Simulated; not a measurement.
One start relaxed at several levels (unnamed code in def2-TZVP with def2 ECPs; correlated levels with the program's default frozen cores; the program runs unrestricted): [TeCl]+, multiplicity 3.

```xyz
2

Te    -0.6253    -0.6742    -0.6066
Cl     0.6253     0.6742     0.6066
```
Charge +1, spin multiplicity 3.

MP2 started from a stationary point reached with r2SCANh/def2-TZVP with def2 ECPs; CCSD(T) started from a stationary point reached with r2SCANh/def2-TZVP with def2 ECPs. Bonds are judged by distance (1.2 times the sum of covalent radii, 1.32 for bridging hydrogen, 1.5 where pieces are held stiffly; atoms across a flat four-ring of two O, N, S or halogen bridges, and doubly bridged s-block atoms, are not joined).

The multiplicity alone is fixed; the levels may sit in different spatial states.

```csv
level,first stationary point,lowering from it (kcal/mol),final structure,point group,Cl–Te bonds (Å),lowest mode (cm⁻¹),"rough cost (core-s, shared machine)"
r2SCANh,minimum,0.0,same bonds,C∞v,2.223,458,50
CAM-B3LYP,minimum,0.0,same bonds,C∞v,2.223,461,40
MP2,minimum,0.0,same bonds,C∞v,2.219,463,80 (from a pre-relaxed start)
CCSD(T),minimum,0.0,same bonds,C∞v,2.236,445,2000 (from a pre-relaxed start)
```

No other multiplicity that converged ends lower. Spin–orbit coupling is left out, which matters for heavy atoms.
r2SCANh, CAM-B3LYP: At the end point <S²> = 2.01.
MP2, CCSD(T): At the end point <S²> of the reference = 2.02.
CCSD(T): Frozen orbitals beyond the core potentials: 9.
